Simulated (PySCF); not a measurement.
# Finite-field polarisability of Ni (nickel, neutral)

[Ar] 3d8 4s2, high-spin 3F determinant. Calculation: PySCF 2.14, in dyall-av2z (16s12p7d2f, 101 functions); no relativity, point nucleus. Frozen: [Ar]. Energy changes in a uniform field (μhartree):

```tsv
axis	F (au)	HF	MP2	CCSD	CCSD(T)
x	0.0018	-105.522	-77.401	-83.769	-81.677
x	0.0036	-422.333	-309.764	-335.233	-326.851
y	0.0018	-105.522	-77.402	-83.769	-81.677
y	0.0036	-422.333	-309.764	-335.233	-326.851
z	0.0018	-105.522	-77.401	-83.769	-81.677
z	0.0036	-422.333	-309.764	-335.233	-326.851
```

(1) Derive α along x at CCSD(T) from the two fields.

(2) And the mean polarisability at each level?

A double-zeta set is small for polarisabilities.

## Answers

(1) With ΔE = −αF²/2 − γF⁴/24, α = −(16 ΔE(F) − ΔE(2F))/(6F²) = 50.41 bohr³.

(2) HF 65.12, MP2 47.77, CCSD 51.70, CCSD(T) 50.41 bohr³. Reference: 49 ± 3 bohr³ (recommended; Schwerdtfeger and Nagle, table of static dipole polarizabilities (2023 update)).

The PySCF run behind this needed 2.8 min on one thread of Arm Neoverse V2. The host was shared, so the time is rough. Work shared with other runs, such as the integrals, isn't counted.
